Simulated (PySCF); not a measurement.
Level of theory: delta-SCF UKS SCAN, pcX-2 on the ionised atom, pcseg-1 elsewhere, spin-free X2C in PySCF 2.14.0. Geometries: PBE0-D3(BJ)/def2-SVP; isolated species, one conformer each. Values against the vacuum level.

**Question.** Order these sites by rising C 1s binding energy.
A. C1 in `[C-:1]#[N+:2][CH2:3][C:4]#[CH:5]`
B. C4 in `[OH:1][B:2]([OH:3])[CH:4]1[CH2:5][CH2:6]1`
C. C2 in `[CH3:1][C@@H:2]1[CH2:3][CH2:4][CH2:5][S:6]1`
D. C4 in `[C-:1]#[N+:2][C:3]#[C:4][CH3:5]`
E. C2 in `[N:1]#[C:2][CH:3]1[CH:4]=[CH:5]1`

**Answer.** B (290.14 eV), C (291.00 eV), D (291.27 eV), E (292.09 eV), A (292.36 eV).

From the lowest up, the atoms are bonded to: 2 C, H and B (290.14); S, 2 C and H (291.00); C (triple bond) and C (291.27); N (triple bond) and C (292.09); N (triple bond) (292.36).

**Question.** Order these sites by rising N 1s binding energy.
A. Nitrogen in `N#CC1C=C1`
B. Nitrogen in `[C-]#[N+]CC#C`
C. Nitrogen in `[C-]#[N+]C#CC`

**Answer.** A (404.87 eV), B (406.61 eV), C (407.31 eV).

From the lowest up, the atoms are bonded to: C (triple bond) (404.87); C (triple bond) and C (406.61); C (triple bond) and C (407.31).

2 of these hole states are spin-contaminated (⟨S²⟩ up to 0.87, against 0.75; counted from 0.85) and less certain.

Time and hardware: 5 timed runs behind this (inputs of 8 to 16 atoms) took 15 to 57 s of wall time each (median 24 s), on one thread of various Arm Neoverse and Intel Xeon processors (where recorded). Some hosts were shared with other jobs, which can slow a run.
